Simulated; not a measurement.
Results of a calculation; reference values are marked as such.
Valence configurations of Bh II (all share [Rn]). Level of theory: Dirac Kohn-Sham, LDA (Slater exchange, Perdew-Wang correlation), spin-unpolarised, spherical densities, finite nucleus; open shells are shared between the two j in proportion to 2j + 1; Fermi nuclear charge, rms radius 5.97 fm (estimated from 0.836 A^(1/3) + 0.57 fm) (a radial shooting solver on a logarithmic mesh with Libxc functionals). Energies are relative to 5f14 6d4 7s2; eigenvalues in eV.

valence               E (eV)  e(5f5/2)  e(5f7/2)  e(6d3/2)  e(6d5/2)  e(7p1/2)
5f14 6d4 7s2           0.000   -47.636   -43.537   -14.442   -12.562         -
5f14 6d5 7s1           2.093   -45.955   -41.859   -13.383   -11.597         -
5f14 6d3.5 7s2 7p0.5   3.039   -49.469   -45.368   -15.797   -13.837   -10.047
5f14 6d3.5 7s1.5 7p1   7.048   -50.391   -46.288   -16.568   -14.577   -10.539
5f14 6d4 7s1 7p1       7.783   -49.487   -45.386   -16.002   -14.059   -10.323
5f14 6d4 7p2          15.884   -51.253   -47.151   -17.470   -15.466   -11.234
5f13.5 6d4 7s2 7p0.5  19.874   -52.469   -48.302   -16.489   -14.420   -10.186
5f13 6d4 7s2 7p1      41.812   -57.381   -53.146   -18.580   -16.321   -11.047
5f13 6d5 7p2          50.837   -57.220   -52.988   -18.854   -16.637   -11.521
5f12 6d4 7s2 7p2      92.079   -67.396   -63.023   -22.857   -20.223   -12.726

NIST lists [Rn] 5f14 6d4 7s2 as the ground configuration; this level of theory agrees among the configurations tried. The energies are those of spherical spin-averaged densities, not of single terms.

Cost: 10 timed runs behind this took 0.22 to 0.23 s of wall time each (median 0.23 s), on one thread (processor not recorded).
